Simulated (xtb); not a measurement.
xtb input (GFN-FF):

```bash
xtb mol.xyz --gfnff --opt tight --chrg 0 --uhf 1
```
mol.xyz:
```
4

C     -1.34796582     0.03981920    -0.06100352
F     -1.91407761    -0.32410772     1.07668877
F     -1.82888146    -0.69571646    -1.04841252
I      0.78819673     0.16866986     0.00210443
```

Output:

```
-----------------------------------------------------------
     |                   =====================                   |
     |                           x T B                           |
     |                   =====================                   |
     |                         S. Grimme                         |
     |          Mulliken Center for Theoretical Chemistry        |
     |                    University of Bonn                     |
      -----------------------------------------------------------

   xtb is free software: you can redistribute it and/or modify it under
   the terms of the GNU Lesser General Public License as published by
   the Free Software Foundation, either version 3 of the License, or
   (at your option) any later version.

   xtb is distributed in the hope that it will be useful,
   but WITHOUT ANY WARRANTY; without even the implied warranty of
   MERCHANTABILITY or FITNESS FOR A PARTICULAR PURPOSE.  See the
   GNU Lesser General Public License for more details.

   Cite this work as:
   * C. Bannwarth, E. Caldeweyher, S. Ehlert, A. Hansen, P. Pracht,
     J. Seibert, S. Spicher, S. Grimme, WIREs Comput. Mol. Sci., 2020, 11,
     e01493. DOI: 10.1002/wcms.1493

   for GFN2-xTB:
   * C. Bannwarth, S. Ehlert and S. Grimme., J. Chem. Theory Comput., 2019,
     15, 1652-1671. DOI: 10.1021/acs.jctc.8b01176
   for GFN1-xTB:
   * S. Grimme, C. Bannwarth, P. Shushkov, J. Chem. Theory Comput., 2017,
     13, 1989-2009. DOI: 10.1021/acs.jctc.7b00118
   for GFN0-xTB:
   * P. Pracht, E. Caldeweyher, S. Ehlert, S. Grimme, ChemRxiv, 2019, preprint.
     DOI: 10.26434/chemrxiv.8326202.v1
   for GFN-FF:
   * S. Spicher and S. Grimme, Angew. Chem. Int. Ed., 2020, 59, 15665-15673.
     DOI: 10.1002/anie.202004239

   for ALPB and GBSA implicit solvation:
   * S. Ehlert, M. Stahn, S. Spicher, S. Grimme, J. Chem. Theory Comput.,
     2021, 17, 4250-4261. DOI: 10.1021/acs.jctc.1c00471

   for ddCOSMO and CPCM-X implicit solvation:
   * M. Stahn, S. Ehlert, S. Grimme, J. Phys. Chem. A,
     2023, XX, XXXX-XXXX. DOI: 10.1021/acs.jpca.3c04382

   for DFT-D4:
   * E. Caldeweyher, C. Bannwarth and S. Grimme, J. Chem. Phys., 2017,
     147, 034112. DOI: 10.1063/1.4993215
   * E. Caldeweyher, S. Ehlert, A. Hansen, H. Neugebauer, S. Spicher,
     C. Bannwarth and S. Grimme, J. Chem. Phys., 2019, 150, 154122.
     DOI: 10.1063/1.5090222
   * E. Caldeweyher, J.-M. Mewes, S. Ehlert and S. Grimme, Phys. Chem. Chem. Phys.
     2020, 22, 8499-8512. DOI: 10.1039/D0CP00502A

   for sTDA-xTB:
   * S. Grimme and C. Bannwarth, J. Chem. Phys., 2016, 145, 054103.
     DOI: 10.1063/1.4959605

   in the mass-spec context:
   * V. Asgeirsson, C. Bauer and S. Grimme, Chem. Sci., 2017, 8, 4879.
[...]
   maximum displ.:     0.0004425 α      in ANC's #1, #4, #5, ...

   *** GEOMETRY OPTIMIZATION CONVERGED AFTER 9 ITERATIONS ***

------------------------------------------------------------------------
 total energy gain   :        -0.0258437 Eh      -16.2172 kcal/mol
 total RMSD          :         0.3469805 a0        0.1836 Å
 total power (kW/mol):        -7.5391879 (step)********** (real)
------------------------------------------------------------------------

 ANCopt (total)                0 d,  0 h,  0 min,  0.001 sec
 optimizer setup                ...        0 min,  0.000 sec (  7.269%)
 model hessian                  ...        0 min,  0.000 sec (  5.886%)
 ANC generation                 ...        0 min,  0.000 sec (  4.588%)
 coordinate transformation      ...        0 min,  0.000 sec (  2.384%)
 single point calculation       ...        0 min,  0.000 sec ( 18.631%)
 optimization log               ...        0 min,  0.000 sec ( 15.020%)
 hessian update                 ...        0 min,  0.000 sec (  1.401%)
 rational function              ...        0 min,  0.000 sec ( 18.096%)

================
 final structure:
================
4
 xtb: 6.7.1 (edcfbbe)
C           -1.28946409027999       -0.25328976818259       -0.00742437720300
F           -1.91234039967383       -0.19445049655457        1.10720220899372
F           -1.82319629742688       -0.58410571268581       -1.12086360579964
I            0.72227262738070        0.22051085742297       -0.00953706599108

 Bond Distances (Angstroems)
 ---------------------------
C1-F2=1.2782         C1-F3=1.2783         C1-I4=2.0668         F2-C1=1.2782         F3-C1=1.2783         I4-C1=2.0668
 F  C  Rav=1.2783 sigma=0.0000  Rmin=1.2782  Rmax=1.2783     2
 I  C  Rav=2.0668 sigma=0.0000  Rmin=2.0668  Rmax=2.0668     1

 selected bond angles (degree)
 --------------------
F3-C1-F2=124.61                I4-C1-F2=117.69                I4-C1-F3=117.70

 selected dihedral angles (degree)
 ---------------------------------

           -------------------------------------------------
          |                Final Singlepoint                |
           -------------------------------------------------
         :::::::::::::::::::::::::::::::::::::::::::::::::::::
         ::                     SUMMARY                     ::
         :::::::::::::::::::::::::::::::::::::::::::::::::::::
         :: total energy              -0.454167726870 Eh    ::
         :: gradient norm              0.000104078883 Eh/a0 ::
         ::.................................................::
         :: bond energy               -0.443475915099 Eh    ::
         :: angle energy               0.000529044339 Eh    ::
         :: torsion energy             0.000000003260 Eh    ::
         :: repulsion energy           0.024620411694 Eh    ::
         :: electrostat energy        -0.034568757149 Eh    ::
         :: dispersion energy         -0.001272513915 Eh    ::
         :: HB energy                  0.000000000000 Eh    ::
         :: XB energy                  0.000000000000 Eh    ::
         :: bonded atm energy          0.000000000000 Eh    ::
         :: external energy            0.000000000000 Eh    ::
         :: add. restraining           0.000000000000 Eh    ::
         :: total charge               0.000000000000 e     ::
         :::::::::::::::::::::::::::::::::::::::::::::::::::::

           -------------------------------------------------
          |                Property Printout                |
           -------------------------------------------------

molecular dipole:
                 x           y           z       tot (Debye)
 q only:        1.459       0.344      -0.002       3.811
           -------------------------------------------------
          |                Geometry Summary                 |
           -------------------------------------------------

      molecular mass/u    :      176.9120141
   center of mass at/Å    :        0.0294100       0.0573748      -0.0088124
  moments of inertia/u·Å² :        0.4867444E+02   0.2306919E+03   0.2793664E+03
rotational constants/cm⁻¹ :        0.3463344E+00   0.7307422E-01   0.6034239E-01

 * 3 selected distances

     #   Z          #   Z                                           value/Å
     1   6 C        2   9 F                                       1.2782135 (min)
     1   6 C        3   9 F                                       1.2783022
     1   6 C        4  53 I                                       2.0667794 (max)

 * 2 distinct bonds (by element types)

   Z      Z             #   av. dist./Å        max./Å        min./Å
   6 C    9 F           2     1.2782578     1.2783022     1.2782135
   6 C   53 I           1     2.0667794     2.0667794     2.0667794

optimized geometry written to: xtbopt.xyz

           -------------------------------------------------
          | TOTAL ENERGY               -0.454167726870 Eh   |
          | GRADIENT NORM               0.000104078883 Eh/α |
           -------------------------------------------------
########################################################################
[WARNING] Runtime exception occurred
-1- gfnff_setup: Could not read topology file.
########################################################################

------------------------------------------------------------------------
------------------------------------------------------------------------
 total:
Note: The following floating-point exceptions are signalling: IEEE_UNDERFLOW_FLAG IEEE_DENORMAL
normal termination of xtb
 SCF:
 ANC optimizer:
```
